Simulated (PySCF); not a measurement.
C₆ coefficients of unlike pairs at UHF

Calculated with PySCF 2.14 from the dipole response of each species, C₆(A,B) = (3/π) ∫ α_A(iu) α_B(iu) du, in atomic units, from isotropic polarisabilities. For ions this is the dispersion term alone; charge-induced terms of lower order in 1/R come first.

| species | configuration | basis | relativity | α (bohr³) | C₆ (like pair) |
| --- | --- | --- | --- | --- | --- |
| Au²⁺ | [Xe] 4f14 5d9 (2D) | def2-TZVPPD with the def2 core potential (60 electrons) (6s5p3d2f1g) | core potential | 7.242 | 45.16 |
| Rn | [Rn] (1S) | aug-cc-pVQZ-PP with one added diffuse shell each of s, p, d, f, g type with ECP60MDF (8s8p6d4f3g) | core potential | 32.82 | 397.2 |
| O⁺ | [He] 2s2 2p3 (4S) | aug-cc-pV5Z (7s6p5d4f3g2h) | none | 2.633 | 4.963 |
| As²⁺ | [Ar] 3d10 4s2 4p1 (2P) | aug-cc-pVQZ-PP with ECP10MDF (7s6p5d3f2g) | core potential | 10.84 | 47.73 |

Question: Estimate C₆ for As²⁺ with Au²⁺.

Answer: The integral gives 43.10. The combination rule 2 C_A C_B / (C_A α_B/α_A + C_B α_A/α_B) gives 43.34 and the geometric mean 46.43.

No spin-orbit coupling is included.

The other pairs:

```json
{"pair": "As²⁺, Rn", "C₆": "137.6"}
{"pair": "As²⁺, O⁺", "C₆": "14.72"}
{"pair": "O⁺, Rn", "C₆": "42.28"}
{"pair": "Rn, Au²⁺", "C₆": "123.7"}
{"pair": "O⁺, Au²⁺", "C₆": "14.91"}
```
